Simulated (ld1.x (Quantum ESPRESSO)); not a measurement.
**Building the PAW potential for antimony (PBE, fully relativistic).**

| Quantity | Value |
| --- | --- |
| Element | Sb (Z = 51) |
| Generator | ld1.x (Quantum ESPRESSO) 7.5 |
| Type | PAW |
| Functional | PBE |
| Relativity | fully relativistic |
| Frozen core | [Kr] 4d10 |
| Valence charge | 5 |
| Reference configuration | 5s2 5p2 (charge +1) |
| Partial waves | 5s (bound): rcut 1.25, rcutus 1.65 bohr; 5s channel at -0.75 Ry: rcut 1.25, rcutus 1.65 bohr; 5p (bound): rcut 2.05, rcutus 2.40 bohr; 5p channel at -0.55 Ry: rcut 2.05, rcutus 2.40 bohr; 5d channel at 0.3 Ry: rc 2.50 bohr |
| Local potential | the d channel |
| Core correction | Bessel-smoothed model core inside 1.30 bohr |
| Augmentation charge | PSQ, inside the norm-conserving radii |

Open shells are filled in proportion to 2j + 1 (rel_dist='average').

All-electron outer shells of the reference configuration (PBE, scalar-relativistic, ld1.x):

| shell | level (eV) | outermost node (bohr) | outermost maximum (bohr) |
| --- | --- | --- | --- |
| 5s | -20.64 | 0.95 | 1.88 |
| 5p | -11.99 | 1.04 | 2.24 |

Is a potential produced?

No. ld1.x (Quantum ESPRESSO) 7.5 stopped with "new_paw_hamiltonian: negative rho": the spherical valence density built from the smooth waves and the augmentation charge turned negative at some radius.

Timing: the run behind this lasted 0.18 s of wall time on one thread (processor not recorded).
